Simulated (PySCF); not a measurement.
## Substituent effects on chemical shifts

Parent skeleton `[F:1][C:2]1([SiH2:3][NH:4][SiH3:5])[CH2:6][CH2:7]1`; one hydrogen on atom 3 is replaced by X. Hydrogens on one atom are averaged.

Calculated, not measured (PySCF 2.14.0 with density-fitted response routines): coordinates at the GFN2-xTB level, GIAO PBE0/pcSseg-1 shieldings. Non-relativistic, one averaged value for each set of equivalent atoms, isolated molecule, one computed conformer.

References, each an isolated molecule treated in the same way: 19F vs CFCl3; TMS for 13C and 29Si and 1H; 15N vs NH3.

Known members:
```
      X      F1    C2    Si3    N4    Si5    C6    C7  H(Si3)  H(Si5)
 NHSiH3  -242.7  72.8  -21.4  27.3  -57.7  12.0  12.0    4.63    4.89
   C2H5  -243.9  73.8  -12.2  -1.3  -57.5  10.6   9.6    5.19    4.87
ethynyl  -243.8  72.3  -39.1   2.3  -56.3  14.8  11.4    4.52    4.84
    CH3  -245.4  72.0   -8.8  -0.3  -58.0  10.1  13.4    4.59    4.81
  NHCH3  -245.1  74.9  -26.7   8.3  -59.4  10.4  10.7    5.43    4.79
```

Four more derivatives gave (δ, ppm):
| compound | F1 | C2 | Si3 | N4 | Si5 | C6 | C7 | H(Si3) | H(Si5) |
| --- | --- | --- | --- | --- | --- | --- | --- | --- | --- |
| 1 | -248.8 | 73.7 | -28.3 | 9.3 | -59.9 | 9.6 | 9.8 | 5.57 | 4.74 |
| 2 | -240.1 | 75.5 | -35.3 | -3.7 | -52.3 | 12.9 | 11.9 | 5.15 | 4.84 |
| 3 | -240.9 | 74.2 | -26.2 | -2.3 | -55.0 | 11.2 | 10.0 | 5.53 | 4.87 |
| 4 | -243.7 | 70.8 | -15.0 | 1.0 | -54.9 | 9.6 | 11.5 | 4.58 | 4.93 |

Their substituents are CH2CN, CHF2, NH2, vinyl. Which is which?

Results:

1: X = NH2 (N[Si@@H](N[SiH3])C1(F)CC1); 2: X = CHF2 (FC(F)[Si@H](N[SiH3])C1(F)CC1); 3: X = vinyl (C=C[Si@@H](N[SiH3])C1(F)CC1); 4: X = CH2CN (N#CC[Si@@H](N[SiH3])C1(F)CC1).

Unscaled 19F shifts against computed CFCl3 carry errors that often reach 10 to 50 ppm. Experimental scales use liquid or dissolved standards, which lie at an offset from isolated NH3 (liquid NH3: subtract about 20 ppm).

Run times: 9 timed runs behind this (PBE0/pcSseg-1 NMR shielding; inputs of 19 to 23 atoms) took 70 s to 2 min of wall time each (median 96 s), on one thread of Arm Neoverse N1. The hosts were shared with other jobs, which can slow a run.
